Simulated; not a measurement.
`[CH3][GeH]([F])[SiH2]F` + `CN[SiH2]F` → `CN([SiH2]F)[SiH2]F` + `[CH3][GeH2][F]`  (cleavage of the Si–Ge bond)

Program: an electronic-structure code. Geometries: PBE0-D4/def2-TZVP. ΔE: electronic, gas phase. CBS: MP2 limit from def2 TZ/QZ plus the TZ coupled-cluster correction, frozen cores. Functionals use def2-TZVPP. B3LYP here is the variant with VWN-RPA as its local correlation; programs differ in this. For Ge outer-core shells are correlated without core-valence functions, which leaves a few kJ/mol of doubt a bond. Scalar relativity is left out up to krypton. One conformer a species, not always the lowest.

`[CH3][GeH]([F])[SiH2]F`:

```xyz
11

C     0.729    1.574    0.546
Ge   -0.557    0.119    0.607
F    -2.097    0.819    0.143
Si   -0.145   -1.654   -0.950
F     0.421   -1.020   -2.313
H     1.706    1.229    0.890
H     0.824    1.943   -0.475
H     0.392    2.385    1.192
H    -0.775   -0.403    2.044
H    -1.384   -2.406   -1.264
H     0.887   -2.585   -0.422
```

`CN[SiH2]F`:

Z-matrix (Å, degrees):
```
C
N 1 1.449
H 1 1.096 2 112.9
H 1 1.094 2 111.2 3 122.0
H 1 1.092 2 109.4 3 -119.7
Si 2 1.693 1 125.5 3 98.3
H 2 1.007 1 113.9 3 -65.7
F 6 1.606 2 114.8 1 -76.1
H 6 1.481 2 108.5 1 41.1
H 6 1.480 2 108.0 1 165.7
```

`CN([SiH2]F)[SiH2]F`:

Z-matrix (Å, degrees):
```
C
N 1 1.469
H 1 1.094 2 110.5
H 1 1.093 2 111.8 3 -120.6
H 1 1.094 2 110.5 3 118.9
Si 2 1.713 1 117.5 3 33.4
Si 2 1.713 1 117.5 3 -152.2
F 6 1.600 2 111.8 1 70.0
H 6 1.477 2 108.8 1 -171.0
H 6 1.481 2 109.0 1 -46.3
F 7 1.600 2 111.9 1 -70.1
H 7 1.477 2 108.8 1 170.9
H 7 1.481 2 109.0 1 46.2
```

`[CH3][GeH2][F]`:

```xyz
8

C     1.002    0.171    0.241
Ge   -0.825   -0.235   -0.257
F    -1.813    1.048    0.402
H     1.677   -0.598   -0.139
H     1.091    0.212    1.327
H     1.296    1.135   -0.176
H    -1.358   -1.531    0.375
H    -1.068   -0.202   -1.775
```

| level | ΔE (kcal/mol) | difference from CCSD(T)/CBS |
| --- | --- | --- |
| PBE-D4 | -13.1 | 4.7 |
| ωB97X-V | -16.9 | 0.9 |
| ωB97M-V | -17.9 | -0.1 |
| B2PLYP | -17.0 | 0.8 |
| PBE | -12.2 | 5.6 |
| r2SCAN | -16.1 | 1.7 |
| B3LYP | -14.7 | 3.1 |
| CCSD(T)/def2-TZVPP | -18.4 | -0.6 |
| HF/def2-QZVPP | -19.1 | -1.3 |
| SCS-MP2/def2-QZVPP | -19.5 | -1.7 |
| CCSD(T)/CBS | -17.8 | 0 |

Largest T1 diagnostic among the species: 0.012.

From PBE to PBE0 (25 % exact exchange), in def2-TZVPP and without D4, ΔE moves by −1.8 kcal/mol. The D4 term adds −1.4 kcal/mol with B3LYP and −0.7 kcal/mol with PBE0; it sums over pairs of atoms, weighted by their polarisabilities, and B3LYP, whose exchange is more repulsive, gets the larger term.

CCSD(T)/CBS has its own doubt, a few kJ/mol and more with outer-core shells, so smaller differences from it don't rank the levels.

Wall-clock times of runs on species here (8 to 13 atoms): PBE-D4/def2-TZVPP single point (4 runs), 1.9 to 13 s each on 2 threads, plus one NVIDIA H100 GPU for one of the runs; B97M-V/def2-TZVPP single point (2 runs), 7.5 to 9 s each on 2 threads; wB97X-V/def2-TZVPP single point (4 runs), 6.5 to 14 s each on 2 threads, plus one NVIDIA H100 GPU for one of the runs; CCSD(T)/def2-TZVPP single point (4 runs), 7 to 52 s each on 2 threads, plus one NVIDIA H100 GPU for 3 of the runs; MP2/def2-QZVPP single point (4 runs), 4.4 to 23 s each on 2 threads, plus one NVIDIA H100 GPU for 2 of the runs; PBE0-D4/def2-TZVP vibrational analysis (2 runs), 66 s to 3.2 min each on 2 threads. The processor was AMD EPYC 7R13 (where recorded). Some hosts and some GPUs were shared, and the program was a development build.
